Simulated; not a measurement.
Results of a calculation; reference values are marked as such.
Species: Db11+. Configuration: [Hg] 5f8 6p5.5 7p0.5 (fractional occupations, a model configuration). Code: a radial shooting solver on a logarithmic mesh with Libxc functionals. Model: scalar-relativistic Kohn-Sham, exchange-only LDA, spin-unpolarised, spherical densities, finite nucleus; Fermi nuclear charge, rms radius 5.96 fm (estimated from 0.836 A^(1/3) + 0.57 fm).

X-ray form factor f0, the Fourier transform of the density (f0(0) = 94):

sin(theta)/lambda (1/angstrom),f0 (electrons)
0.05,93.447
0.1,91.846
0.15,89.360
0.2,86.207
0.25,82.618
0.3,78.798
0.4,71.099
0.5,63.998
0.6,57.872
0.8,48.409
1,41.493
1.25,34.960
1.5,29.873
2,22.111

The run behind this needed 0.24 s of wall time on one thread (processor not recorded).
